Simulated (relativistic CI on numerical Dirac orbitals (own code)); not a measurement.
# One change at a time: Ds¹⁰⁰⁺

Base calculation: Dirac-Coulomb-Breit CI, KLI orbitals optimised for each configuration, model QED, unscaled Slater integrals.

Configurations in the expansion (outside the closed core 1s2): 2s2.2p6, 2s2.2p5.3s, 2s2.2p5.3p, 2s2.2p5.3d, 2s.2p6.3s, 2s2.2p5.4s, 2s.2p6.3p, 2s2.2p5.4p, 2s2.2p4.3s2, 2s2.2p5.4d, 2s2.2p5.4f, 2s.2p6.3d, 2s2.2p4.3s.3p, 2s2.2p4.3s.3d, 2s2.2p4.3p2, 2s2.2p4.3p.3d. Levels of other configurations are missing.

The lowest level and the first level of each name with at least 55 % of one term (blank where a level has no safe partner in the second run):

```
           Level  Base (eV)  Shift (eV)
    2s2.2p6 1S_0        0.0         0.0
2s2.2p5.3s 3P°_2    17714.8        -5.5
2s2.2p5.3s 1P°_1    17731.3        -5.5
 2s2.2p5.3p 3D_3    20807.8        -5.3
 2s2.2p5.3p 1P_1    20810.3        -5.3
 2s2.2p5.3p 3P_2    20833.1        -5.3
 2s2.2p5.3p 1S_0    20937.6        -3.4
2s2.2p5.3d 3P°_0    21074.8        -6.2
2s2.2p5.3d 3P°_1    21087.7        -6.1
2s2.2p5.3d 3F°_4    21606.2        -6.1
2s2.2p5.3d 3D°_3    21637.0        -6.1
2s2.2p5.3d 1P°_1    21678.9        -6.1
2s2.2p5.4s 3P°_2    26899.8        -7.3
2s2.2p5.4s 1P°_1    26905.1        -7.3
```

At this charge energies of transitions that change n are usually good to better than 1 %, and those within a shell (Δn = 0) to a few per cent.

Problem. One thing was changed in a second run, which moved the levels as shown. Which?
A. configuration mixing switched off
B. QED terms removed
C. Breit term removed
D. valence Slater integrals scaled by 0.9
E. one mean potential for all configurations

Solution. E. One mean potential for all configurations. One potential for all configurations removes the relaxation of the orbitals, which moves whole configurations and changes the integrals a little.

LS names give the leading component of a level, which can be under half, so a name can repeat, a term be missing and a line seem to break the LS rules.

Run times: of two timed runs behind this, the shorter took 1.1 s of wall time and the longer 1.3 s, on one thread (processor not recorded).
